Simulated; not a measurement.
All-electron atom: Es36+ in [Kr] 4d10 4f14 5s2 5p1 (the NIST ground configuration). Method: Dirac Kohn-Sham, relativistic LDA (MacDonald-Vosko exchange, VWN5 correlation), spin-unpolarised, spherical densities, finite nucleus; open shells fill j = l - 1/2 first; Fermi nuclear charge, rms radius 5.85 fm (estimated from 0.836 A^(1/3) + 0.57 fm); computed with a radial shooting solver on a logarithmic mesh with Libxc functionals.

Normalised radial functions P(r) = r R(r) (large component), r in bohr:

r,5p3/2,5d3/2
0.001115,0.0059,0.0002
0.001452,0.0095,0.0003
0.001875,0.0151,0.0006
0.002442,0.0239,0.0010
0.003154,0.0372,0.0018
0.004107,0.0580,0.0033
0.005348,0.0890,0.0061
0.006908,0.1323,0.0109
0.008995,0.1939,0.0201
0.01171,0.2741,0.0368
0.01513,0.3659,0.0652
0.0197,0.4604,0.1147
0.02565,0.5229,0.1945
0.03314,0.5044,0.3086
0.04315,0.3469,0.4614
0.05574,0.0344,0.6152
0.07258,-0.3860,0.7055
0.0945,-0.6946,0.6093
0.1221,-0.6101,0.2440
0.159,-0.0098,-0.3626
0.207,0.7639,-0.8897
0.2674,0.9797,-0.8799
0.3482,0.2210,-0.1251
0.4533,-1.0133,0.9668
0.5856,-1.6110,1.5464
0.7625,-1.1982,1.2424
0.985,-0.4784,0.5596
1.283,-0.0896,0.1244
1.67,-0.0068,0.0118

5p3/2 (empty): eigenvalue -1228.5 eV, 3 radial nodes at r = 0.0570, 0.159, 0.365 bohr, <r> = 0.594 bohr, 90 % of the charge inside 0.830 bohr. 5d3/2 (empty): eigenvalue -1102.6 eV, 2 radial nodes at r = 0.137, 0.359 bohr, <r> = 0.610 bohr, 90 % of the charge inside 0.861 bohr.

The run behind this took 0.15 s (wall time) on one thread (processor not recorded).
